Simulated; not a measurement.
Input (RI-MP2/aug-cc-pVQZ): A basis named .json is the Basis Set Exchange file of that set.

Input:
```yaml
crystal:
  periodic: [false, false, false]
  atoms:
    - {symbol: C, position_ang: [-1.10482799, 0.00685239, -0.02645507]}
    - {symbol: N, position_ang: [0.31271397, -0.00193952, 0.00748792]}
    - {symbol: C, position_ang: [1.47683890, -0.00915969, 0.03536285]}
    - {symbol: H, position_ang: [-1.46003960, -0.68901516, -0.78610308]}
    - {symbol: H, position_ang: [-1.49901660, -0.29209176, 0.94448251]}
    - {symbol: H, position_ang: [-1.46200701, 1.00852736, -0.26424163]}
basis:
  gaussian:
    orbitals: aug-cc-pVQZ
    fitting: {mean_field: def2-universal-jkfit, correlation: aug-cc-pVQZ-RIFIT.json}
magnetization: {spin_polarized: true, initial_magnetization: 2}
correlation: {method: mp2, electrons: outside_noble_gas}
```

End of the output:

```
WARN dft: RAYON_NUM_THREADS=1 ignored (pool sized by the plan → 1); use --threads N
Functional definition: HF
integrals: 0.47 GiB planned
281 factors; integrals over basis functions are off by at most 3.9e0 eV
mean field: 1.17 GiB planned
mean field evaluation 1: about -3582.0921 eV, gradient 2.2e1 eV
mean field evaluation 2: about -3584.2365 eV, gradient 1.3e1 eV
mean field evaluation 4: about -3585.2403 eV, gradient 1.5e0 eV
mean field evaluation 8: about -3585.3685 eV, gradient 2.1e-1 eV
mean field evaluation 16: about -3585.3675 eV, gradient 7.7e-1 eV
mean field evaluation 32: about -3582.0921 eV, gradient 2.2e1 eV
mean field evaluation 64: about -3585.2298 eV, gradient 5.0e0 eV
mean field evaluation 96: about -3585.0431 eV, gradient 4.5e0 eV
mean field -3585.37083371 eV, -131.7599478871 hartree, gradient 3.0e-10 eV, S^2 2.130376; 10 other end points of the search recorded, 0 dependent functions left out
3 core orbitals not correlated
744 factors; their error is unknown
reference -3585.37083371 eV, -131.7599478871 hartree; 9, 7 occupied and 366, 368 virtual orbitals, 744 factors
second order -13.40753831 eV of doubles, -0.00000000 eV of singles
Total energy: -3598.77837202 eV, -132.2526658320 hartree
```

The determinant is spin-contaminated: <S^2> is 2.13 against 2.00 for a pure state.
